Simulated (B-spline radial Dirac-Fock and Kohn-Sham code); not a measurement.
**Magnetic form factor of the 5d shell of Fm³¹⁺**

System: fermium as Fm³¹⁺ in the configuration [Xe] 4f14 5d1.

Input file task.json (cfg lists n, l and occupation; rrms is the nuclear radius in fm):

```json
{"items": [{
  "Z": 100,
  "q": 31,
  "cfg": [[1, 0, 2], [2, 0, 2], [2, 1, 6], [3, 0, 2], [3, 1, 6], [3, 2, 10], [4, 0, 2], [4, 1, 6], [4, 2, 10], [4, 3, 14], [5, 0, 2], [5, 1, 6], [5, 2, 1]],
  "A": 257,
  "rrms": 5.8852,
  "do": ["scatter"],
  "s": [0.0, 0.05, 0.1, 0.15, 0.2, 0.25, 0.3, 0.35, 0.4, 0.45, 0.5, 0.6, 0.7, 0.8, 0.9, 1.0, 1.1, 1.2, 1.4, 1.6, 1.8, 2.0, 2.5, 3.0, 3.5, 4.0, 5.0, 6.0],
  "pz": [0, 0.1, 0.15, 0.21, 0.31, 0.45, 0.65, 0.95, 1.4, 2.0, 2.9, 4.3, 6.2, 9.1, 13.0, 19.0, 28.0, 41.0, 59.0, 87.0, 130.0],
  "hv_scatter": [1000, 2000, 5000, 8047.8, 17479.3, 20000, 100000, 1000000]
}]}
```

Run with: `python xray_run.py task.json out`

Method: relativistic Hartree-Fock (Dirac-Fock) wave functions, averaged over the configuration. Computed with a radial finite-basis atomic code. ⟨j_K⟩ is the integral of the 5d radial density with the spherical Bessel function j_K(4πsr), s = sin θ/λ.

```
s (Å⁻¹)     ⟨j0⟩     ⟨j2⟩    ⟨j4⟩
      0   1.0000   0.0000  0.0000
   0.05   0.9916   0.0034  0.0000
    0.1   0.9668   0.0132  0.0001
   0.15   0.9266   0.0290  0.0003
    0.2   0.8726   0.0497  0.0009
   0.25   0.8070   0.0743  0.0021
    0.3   0.7323   0.1013  0.0042
   0.35   0.6513   0.1291  0.0074
    0.4   0.5669   0.1565  0.0118
   0.45   0.4818   0.1818  0.0177
    0.5   0.3987   0.2039  0.0251
    0.6   0.2472   0.2348  0.0438
    0.7   0.1257   0.2446  0.0663
    0.8   0.0404   0.2335  0.0898
    0.9  -0.0092   0.2051  0.1110
      1  -0.0288   0.1658  0.1268
    1.1  -0.0265   0.1222  0.1352
    1.2  -0.0111   0.0804  0.1354
    1.4   0.0297   0.0178  0.1144
    1.6   0.0556  -0.0089  0.0770
```

Radial moments of the shell: ⟨r²⟩ = 0.4569, ⟨r⁴⟩ = 0.2884, ⟨r⁶⟩ = 0.2295 in powers of bohr.
